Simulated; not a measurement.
Values are calculated unless marked as measured or tabulated.
Species: Rn3+. Configuration: [Hg] 6p3.

Code: a radial shooting solver on a logarithmic mesh with Libxc functionals. Model: scalar-relativistic Kohn-Sham, PBE, spin-polarised, spherical densities, finite nucleus; open shells are filled with parallel spins first (spin-orbit coupling, left out, can overturn this in heavy ions); Fermi nuclear charge, rms radius 5.6915 fm.

Energy parts (eV):
| part | energy |
|---|---|
| total | -640697.05 |
| kinetic | 734152.29 |
| electron-nucleus | -1604410.22 |
| Hartree | 240948.94 |
| exchange-correlation | -11388.06 |

Orbitals (lengths in bohr, moments of r in powers of bohr; <r^-3> diverges for s and p1/2):
| orbital | occ. | eigenvalue (eV) | <r^4> | <r> | <r^-3> | <1/r> |
|---|---|---|---|---|---|---|
| 1s up | 1 | -98583.65 | 2.784e-07 | 0.01504 | - | 109.2 |
| 1s down | 1 | -98583.56 | 2.784e-07 | 0.01504 | - | 109.2 |
| 2s up | 1 | -17979.54 | 0.00003936 | 0.06326 | - | 25.70 |
| 2s down | 1 | -17979.50 | 0.00003936 | 0.06326 | - | 25.70 |
| 2p up | 3 | -15257.52 | 0.00003376 | 0.05800 | 35840 | 22.18 |
| 2p down | 3 | -15257.46 | 0.00003376 | 0.05800 | 35840 | 22.18 |
| 3s up | 1 | -4433.474 | 0.001400 | 0.1632 | - | 9.515 |
| 3s down | 1 | -4433.424 | 0.001400 | 0.1632 | - | 9.515 |
| 3p up | 3 | -3663.341 | 0.001599 | 0.1660 | 8469 | 8.506 |
| 3p down | 3 | -3663.285 | 0.001599 | 0.1660 | 8469 | 8.506 |
| 3d up | 5 | -2923.668 | 0.001228 | 0.1506 | 995.1 | 7.949 |
| 3d down | 5 | -2923.617 | 0.001228 | 0.1506 | 995.1 | 7.949 |
| 4s up | 1 | -1080.852 | 0.02956 | 0.3567 | - | 4.123 |
| 4s down | 1 | -1080.769 | 0.02956 | 0.3567 | - | 4.123 |
| 4p up | 3 | -828.5675 | 0.04010 | 0.3816 | 2141 | 3.680 |
| 4p down | 3 | -828.4795 | 0.04009 | 0.3816 | 2141 | 3.680 |
| 4d up | 5 | -550.8507 | 0.05224 | 0.3987 | 225.4 | 3.318 |
| 4d down | 5 | -550.7519 | 0.05222 | 0.3987 | 225.5 | 3.318 |
| 4f up | 7 | -248.1749 | 0.07185 | 0.4071 | 47.99 | 2.951 |
| 4f down | 7 | -248.0656 | 0.07178 | 0.4070 | 48.00 | 2.952 |
| 5s up | 1 | -232.7950 | 0.6198 | 0.7688 | - | 1.791 |
| 5s down | 1 | -232.5567 | 0.6189 | 0.7688 | - | 1.791 |
| 5p up | 3 | -159.1102 | 1.054 | 0.8703 | 446.2 | 1.544 |
| 5p down | 3 | -158.8682 | 1.045 | 0.8694 | 446.4 | 1.545 |
| 5d up | 5 | -77.4988 | 2.729 | 1.073 | 34.62 | 1.224 |
| 5d down | 5 | -76.9887 | 2.615 | 1.065 | 35.06 | 1.231 |
| 5f up | 0 | -15.4877 | 93.84 | 2.408 | 1.338 | 0.5412 |
| 5f down | 0 | -13.4528 | 110.3 | 2.449 | 1.413 | 0.5431 |
| 6s up | 1 | -51.8494 | 17.81 | 1.781 | - | 0.7256 |
| 6s down | 1 | -49.5651 | 17.47 | 1.767 | - | 0.7357 |
| 6p up | 3 | -35.6392 | 38.67 | 2.153 | 65.52 | 0.5904 |
| 6p down | 0 | -33.0597 | 40.12 | 2.163 | 66.05 | 0.5900 |
| 7s up | 0 | -18.7463 | 341.9 | 3.775 | - | 0.3394 |

The highest occupied level is 6p up at -35.639 eV. Summed over all electrons, <r^2> = 48.42 bohr^2, which gives a Langevin (diamagnetic) susceptibility term of -38.4 x 10^-6 cm^3/mol. For comparison, the ionisation energy in NIST's Atomic Spectra Database is 37 eV (theoretical). In exact Kohn-Sham theory the highest level is minus the ionisation energy, but local and semilocal functionals leave it too shallow, through self-interaction and a potential that decays too fast; potentials with the right tail come closer. The density falls to 0.001 e/bohr^3 at r = 3.76 bohr. The electron density at the nucleus is 4.094e+06 e/bohr^3 (large components only). The spin density at the nucleus is -25.02 e/bohr^3 (1s -2.12, 2s 0.71, 3s 0.75, 4s 0.38, 5s 1.50, 6s -26.24).

The calculation behind this needed 0.29 s of wall time on one thread (processor not recorded).
